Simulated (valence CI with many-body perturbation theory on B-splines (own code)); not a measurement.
Results of a calculation; reference values are marked as such.
# Energy levels of Ac⁸²⁺

Level of theory: valence CI with perturbative core correlation (CI+MBPT): five valence electrons over a frozen Dirac-Fock core [He], radial functions for each j: 11 s, 11 p, 10 d, 8 f, 5 g, 2 h, with the one-electron correlation potential Σ1, the two-electron term Σ2, the three-electron term Σ3, Breit, model QED; selected CI, second order for the rest, scaled by the run's own slope (own B-spline code, finite nucleus).

The last digits are not significant, and no measured levels were compared; by estimate large intervals hold to a few tenths of a per cent, small ones and those within an open d or f shell to about a per cent. Among the levels kept, up to 8600 cm⁻¹ of a level comes from second order outside the variational space, and about a tenth of that is noise between levels of different J, which matters for small intervals.

Levels 91 to 135 of 215, with energies above the lowest level, (2s^2 2p1/2^2 2p3/2) J=3/2. "Leading %" is the weight of the configuration and term that name the level; weights of strongly mixed levels are sums over their largest components and can fall short. In the jj column 3d3/2^4 stands for four electrons in 3d with j = 3/2.

| No. | Configuration | Term | J | E (Ry) | Leading % | Second component | g | Leading jj |
| --- | --- | --- | --- | --- | --- | --- | --- | --- |
| 91 | 2s²2p²3p | ⁴P° | 3/2 | 1444.7 | 28 | 19 % 2s²2p²3p ⁴S° | 1.408 | 2s^2 2p3/2^2 3p1/2 (98 %) |
| 92 | 2s²2p²3p | ²D° | 5/2 | 1444.8 | 38 | 26 % 2s²2p²3p ²F° | 1.151 | 2s^2 2p3/2^2 3p1/2 (98 %) |
| 93 | 2s²2p²3p | ²P° | 1/2 | 1450.9 | 74 | 18 % 2s²2p²3p ⁴D° | 0.636 | 2s^2 2p3/2^2 3p1/2 (98 %) |
| 94 | 2s2p³3s | ⁶S° | 5/2 | 1456.6 | 50 | 41 % 2s2p³3s ⁴D° | 1.626 | 2s 2p1/2 2p3/2^2 3s (100 %) |
| 95 | 2s2p³3s | ⁴S° | 3/2 | 1459.5 | 49 | 31 % 2s2p³3s ⁴D° | 1.457 | 2s 2p1/2 2p3/2^2 3s (99 %) |
| 96 | 2s2p³3s | ⁴D° | 7/2 | 1460.0 | 100 |  | 1.372 | 2s 2p1/2 2p3/2^2 3s (100 %) |
| 97 | 2s2p³3s | ²D° | 5/2 | 1462.7 | 76 | 22 % 2s2p³3s ⁴D° | 1.184 | 2s 2p1/2 2p3/2^2 3s (100 %) |
| 98 | 2s2p³3p | ⁶P | 3/2 | 1467.4 | 41 | 20 % 2s2p³3p ⁴D | 1.715 | 2s 2p1/2 2p3/2^2 3p1/2 (100 %) |
| 99 | 2s2p³3s | ⁴P° | 1/2 | 1467.5 | 85 | 15 % 2s2p³3s ²P° | 2.331 | 2s 2p1/2 2p3/2^2 3s (100 %) |
| 100 | 2s2p³3p | ⁴F | 5/2 | 1468.3 | 29 | 22 % 2s2p³3p ⁴P | 1.317 | 2s 2p1/2 2p3/2^2 3p1/2 (100 %) |
| 101 | 2s2p³3s | ²S° | 1/2 | 1469.8 | 55 | 44 % 2s2p³3s ⁴D° | 1.065 | 2s 2p1/2 2p3/2^2 3s (100 %) |
| 102 | 2s2p³3s | ⁴P° | 3/2 | 1470.0 | 38 | 22 % 2s2p³3s ²P° | 1.407 | 2s 2p1/2 2p3/2^2 3s (100 %) |
| 103 | 2s2p³3s | ²D° | 3/2 | 1470.2 | 59 | 15 % 2s2p³3s ⁴P° | 1.113 | 2s 2p1/2 2p3/2^2 3s (100 %) |
| 104 | 2s2p³3s | ⁴S° | 3/2 | 1470.5 | 36 | 31 % 2s2p³3s ²D° | 1.316 | 2s 2p1/2 2p3/2^2 3s (100 %) |
| 105 | 2s2p³3p | ²F | 7/2 | 1470.8 | 44 | 33 % 2s2p³3p ⁴F | 1.183 | 2s 2p1/2 2p3/2^2 3p1/2 (100 %) |
| 106 | 2s2p³3s | ²D° | 5/2 | 1470.9 | 85 | 11 % 2s2p³3s ⁴D° | 1.195 | 2s 2p1/2 2p3/2^2 3s (100 %) |
| 107 | 2s2p³3s | ²P° | 1/2 | 1473.1 | 96 |  | 0.658 | 2s 2p1/2 2p3/2^2 3s (100 %) |
| 108 | 2s2p³3p | ⁴P | 5/2 | 1475.0 | 51 | 26 % 2s2p³3p ²D | 1.398 | 2s 2p1/2 2p3/2^2 3p1/2 (100 %) |
| 109 | 2s2p³3p | ⁴D | 1/2 | 1477.9 | 71 | 22 % 2s2p³3p ²P | 0.248 | 2s 2p1/2 2p3/2^2 3p1/2 (100 %) |
| 110 | 2s2p³3p | ⁴P | 1/2 | 1479.6 | 52 | 26 % 2s2p³3p ²P | 1.515 | 2s 2p1/2 2p3/2^2 3p1/2 (100 %) |
| 111 | 2s2p³3p | ²P | 3/2 | 1479.7 | 29 | 27 % 2s2p³3p ⁴F | 1.020 | 2s 2p1/2 2p3/2^2 3p1/2 (100 %) |
| 112 | 2s2p³3p | ²F | 5/2 | 1480.1 | 62 | 17 % 2s2p³3p ²D | 0.952 | 2s 2p1/2 2p3/2^2 3p1/2 (100 %) |
| 113 | 2s2p³3p | ⁴D | 3/2 | 1480.4 | 36 | 36 % 2s2p³3p ²D | 1.053 | 2s 2p1/2 2p3/2^2 3p1/2 (100 %) |
| 114 | 2s2p³3p | ²P | 3/2 | 1485.0 | 40 | 24 % 2s2p³3p ²D | 1.155 | 2s 2p1/2 2p3/2^2 3p1/2 (100 %) |
| 115 | 2s2p³3p | ⁴P | 1/2 | 1485.2 | 42 | 33 % 2s2p³3p ²S | 1.852 | 2s 2p1/2 2p3/2^2 3p1/2 (100 %) |
| 116 | 2p⁴3s | ⁴P | 5/2 | 1503.5 | 67 | 32 % 2p⁴3s ²D | 1.421 | 2p1/2^2 2p3/2^2 3s (99 %) |
| 117 | 2p⁴3s | ²P | 3/2 | 1504.6 | 55 | 32 % 2p⁴3s ²D | 1.147 | 2p1/2^2 2p3/2^2 3s (99 %) |
| 118 | 2p⁴3s | ²S | 1/2 | 1510.2 | 65 | 23 % 2p⁴3s ⁴P | 1.971 | 2p1/2^2 2p3/2^2 3s (99 %) |
| 119 | 2p⁴3p | ⁴P° | 3/2 | 1513.7 | 30 | 18 % 2p⁴3p ⁴S° | 1.416 | 2p1/2^2 2p3/2^2 3p1/2 (99 %) |
| 120 | 2p⁴3p | ²D° | 5/2 | 1513.7 | 36 | 26 % 2p⁴3p ⁴D° | 1.155 | 2p1/2^2 2p3/2^2 3p1/2 (99 %) |
| 121 | 2s²2p²3p | ⁴D° | 7/2 | 1515.6 | 65 | 34 % 2s²2p²3p ²F° | 1.291 | 2s^2 2p3/2^2 3p3/2 (99 %) |
| 122 | 2s²2p²3p | ²D° | 5/2 | 1515.6 | 52 | 38 % 2s²2p²3p ⁴P° | 1.289 | 2s^2 2p3/2^2 3p3/2 (99 %) |
| 123 | 2s²2p²3p | ²P° | 1/2 | 1515.7 | 52 | 36 % 2s²2p²3p ²S° | 1.238 | 2s^2 2p3/2^2 3p3/2 (99 %) |
| 124 | 2s²2p²5s | ⁴P | 1/2 | 1516.3 | 45 | 32 % 2s²2p²5s ²S | 1.992 | 2s^2 2p1/2^2 5s (100 %) |
| 125 | 2s²2p²5p | ²P° | 1/2 | 1518.4 | 48 | 38 % 2s²2p²5p ⁴D° | 0.655 | 2s^2 2p1/2^2 5p1/2 (100 %) |
| 126 | 2p⁴3p | ²P° | 1/2 | 1519.9 | 73 | 19 % 2p⁴3p ⁴D° | 0.633 | 2p1/2^2 2p3/2^2 3p1/2 (99 %) |
| 127 | 2s²2p²3p | ²P° | 3/2 | 1520.5 | 61 | 14 % 2s²2p²3p ²D° | 1.287 | 2s^2 2p3/2^2 3p3/2 (99 %) |
| 128 | 2s²2p²3p | ²P° | 3/2 | 1523.1 | 61 | 14 % 2s²2p²3p ²D° | 1.305 | 2s^2 2p3/2^2 3p3/2 (99 %) |
| 129 | 2s²2p²3d | ²F | 7/2 | 1526.6 | 38 | 30 % 2s²2p²3d ²G | 1.065 | 2s^2 2p3/2^2 3d3/2 (99 %) |
| 130 | 2s²2p²3d | ²D | 3/2 | 1526.6 | 28 | 27 % 2s²2p²3d ⁴P | 1.159 | 2s^2 2p3/2^2 3d3/2 (99 %) |
| 131 | 2s²2p²3d | ²F | 5/2 | 1526.7 | 28 | 28 % 2s²2p²3d ⁴D | 1.111 | 2s^2 2p3/2^2 3d3/2 (98 %) |
| 132 | 2s²2p²3d | ⁴P | 1/2 | 1527.1 | 51 | 22 % 2s²2p²3d ²P | 1.704 | 2s^2 2p3/2^2 3d3/2 (99 %) |
| 133 | 2s²2p²3d | ²D | 3/2 | 1532.9 | 70 | 13 % 2s²2p²3d ⁴F | 0.795 | 2s^2 2p3/2^2 3d3/2 (98 %) |
| 134 | 2s²2p²5p | ²P° | 3/2 | 1533.8 | 36 | 19 % 2s²2p²5p ⁴D° | 1.326 | 2s^2 2p1/2^2 5p3/2 (100 %) |
| 135 | 2s²2p²5d | ²D | 3/2 | 1535.3 | 44 | 32 % 2s²2p²5d ⁴F | 0.791 | 2s^2 2p1/2^2 5d3/2 (100 %) |

Where two levels of one J and parity lie close, their mixing, g and order are uncertain.

Run time: the calculation behind this took 2.4 min of wall time on one thread of Arm Neoverse V1. The host was shared with other jobs.
